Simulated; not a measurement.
C4H6NiO2⁻, that is trans-NiMe2(CO)2 with one electron more. The state is a doublet with charge -1. Geometry PBE0-D4/def2-SVP, that of the neutral singlet; atoms count from 1.

```xyz
13

Ni    0.001    0.001    0.006
C     1.048    0.779    1.498
H     2.130    0.604    1.401
H     0.706    0.282    2.423
H     0.897    1.862    1.621
C     1.199   -1.289   -0.176
O     1.966   -2.116   -0.307
C    -1.053   -0.784   -1.481
H    -0.693   -0.323   -2.418
H    -2.132   -0.580   -1.398
H    -0.929   -1.873   -1.571
C    -1.189    1.300    0.157
O    -1.953    2.136    0.245
```

The highest occupied level of the charge -1 doublet lies above zero (up to 1.14 eV). By energy differences its removal costs 0.59 eV (vertical, to the charge 0 singlet, at PBE0-D4/def2-TZVPD); a positive level beside a positive removal energy at the same level points to self-interaction error.

Q: Estimate the Mulliken populations from the PBE0/def2-TZVPD orbitals of the program.

A: 
```csv
atom,charge (e),spin (α − β),d electrons
Ni1,-0.25,0.21,8.50
C2,-1.13,-0.05,–
H3,0.23,0.01,–
H4,0.21,0.01,–
H5,0.23,0.00,–
C6,0.40,0.30,–
O7,-0.31,0.13,–
C8,-1.13,-0.05,–
H9,0.22,0.01,–
H10,0.23,0.01,–
H11,0.22,0.01,–
C12,0.40,0.30,–
O13,-0.31,0.13,–
```
Mulliken values and Mayer orders depend strongly on the basis. With diffuse functions, as here, like atoms can get unlike values, and bond orders can come out too low or too high.

Q: Where does the spin sit?

A: Summed by element: Ni 0.21, C 0.49, H 0.05, O 0.25, of 1 unpaired in all. Largest on single atoms: C12 0.30, C6 0.30, Ni1 0.21.

Q: And the Mayer bond orders between bonded heavy atoms (over 0.3)?

A: Ni1–C2 1.01 (1.98 Å); Ni1–C6 0.85 (1.77 Å); Ni1–C8 1.00 (1.98 Å); Ni1–C12 0.85 (1.77 Å); C6–O7 2.00 (1.14 Å); C12–O13 2.00 (1.14 Å).
